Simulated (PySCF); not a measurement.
Compound: CH10NPSi2.
Bonds: C1–N2, N2–Si3, Si3–Si4, Si4–P5. Hydrogens: H6, H7, H8 on C1; H9 on N2; H10, H11 on Si3; H12, H13 on Si4; H14, H15 on P5.

A GFN2-xTB structure was refined with PBE0-D3(BJ)/def2-SVP geometry optimisation, gas phase in PySCF. Its GFN2-xTB values:

```csv
coordinate,GFN2-xTB
C1–N2,1.443 Å
C1–H6,1.091 Å
N2–Si3,1.717 Å
N2–H9,1.008 Å
Si3–Si4,2.309 Å
Si3–H10,1.469 Å
Si3–H11,1.482 Å
Si4–P5,2.238 Å
Si4–H12,1.470 Å
P5–H14,1.380 Å
P5–H15,1.378 Å
C1–N2–Si3,122.8°
N2–Si3–Si4,104.6°
Si3–Si4–P5,107.5°
C1–N2–Si3–Si4,-178°
N2–Si3–Si4–P5,171°
```

Problem. How do these coordinates change at the PBE0-D3(BJ)/def2-SVP level?

Solution. 
| coordinate | PBE0-D3(BJ)/def2-SVP (Å or °) | change |
| --- | --- | --- |
| P5–H15 | 1.428 | +0.050 |
| P5–H14 | 1.429 | +0.049 |
| Si3–Si4 | 2.344 | +0.035 |
| Si4–P5 | 2.272 | +0.034 |
| Si3–H10 | 1.497 | +0.028 |
| Si4–H12 | 1.496 | +0.026 |
| Si3–H11 | 1.508 | +0.026 |
| N2–Si3 | 1.732 | +0.015 |
| C1–H6 | 1.103 | +0.012 |
| N2–H9 | 1.014 | +0.006 |
| C1–N2 | 1.444 | +0.001 |
| N2–Si3–Si4 | 108.1 | +3.5 |
| C1–N2–Si3 | 124.5 | +1.7 |
| Si3–Si4–P5 | 108.4 | +0.9 |
| C1–N2–Si3–Si4 | -165 | +13 |
| N2–Si3–Si4–P5 | -176 | +13 |

The energy falls by 5.4 kcal/mol over 12 energy and gradient evaluations, the largest force component goes from 0.0227 to 3.9e-04 Eh/bohr, and the atoms move by 0.205 Å rms after alignment. Among the bonds, P5–H14 and P5–H15 change most and about equally (+0.049 to +0.050 Å). Bonds longer at the end by more than 0.005 Å: 13 of 14; shorter: 0. Among the dihedrals that turn most is H11–Si3–Si4–H13, from 58° to 74°. Rotational constants go from 8121, 845.8, 788.8 to 8109, 809.0, 758.4 MHz.

The run used 132 basis functions and 74 SCF cycles in all.

No frequency check. The numbers are those of one conformer.

The PBE0-D3(BJ)/def2-SVP geometry optimisation behind this (15 atoms in its input) needed 97 s of wall time on one thread (processor not recorded).
